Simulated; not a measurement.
One change: `FC[N]1[CH2][AlH]1` becomes `C[N]1[CH2][AlH]1`.

PBE0-D4/def2-TZVP geometries, multiplicity 1. Each molecule was computed in one conformer, which needn't be the lowest.

| property | `FC[N]1[CH2][AlH]1` |
| --- | --- |
| size of the dipole moment (PBE/def2-TZVPP) / D | 2.60 |
| HOMO energy (PBE0/def2-TZVPP) / eV | -6.87 |
| HOMO–LUMO gap (PBE0/def2-TZVPP) / eV | 5.75 |
| HOMO energy (ωB97M-V/def2-TZVPP) / eV | -9.15 |
| HOMO–LUMO gap (PBE/def2-TZVPP) / eV | 3.76 |
| LUMO energy (ωB97M-V/def2-TZVPP) / eV | 0.46 |

(1) What does the change do to each property? (An estimate is asked.)

## Answers

(1) Computed: 
```csv
property,`C[N]1[CH2][AlH]1`,shift
size of the dipole moment (PBE/def2-TZVPP) / D,0.75,-1.85
HOMO energy (PBE0/def2-TZVPP) / eV,-6.04,0.83
HOMO–LUMO gap (PBE0/def2-TZVPP) / eV,5.28,-0.47
HOMO energy (ωB97M-V/def2-TZVPP) / eV,-8.29,0.86
HOMO–LUMO gap (PBE/def2-TZVPP) / eV,3.38,-0.38
LUMO energy (ωB97M-V/def2-TZVPP) / eV,0.80,0.34
```

With PBE0 the HOMO rises by 0.83 eV and the LUMO rises by 0.36 eV, so the gap narrows by about 0.47 eV. PBE moves the HOMO by 0.76 eV and ωB97M-V by 0.86 eV. Dipoles are sizes alone; their direction can turn.

Positive LUMOs are unbound, so they and the gaps depend on the basis.

Wall times of runs on species here (10 atoms): PBE0-D4/def2-TZVPP single point (2 runs), 2.1 to 2.9 s each on 2 to 4 threads; PBE0-D4/def2-TZVP vibrational analysis, 2.3 min on 2 threads. The processor was Arm Neoverse V2. The hosts were shared with other jobs. The program was a development build.
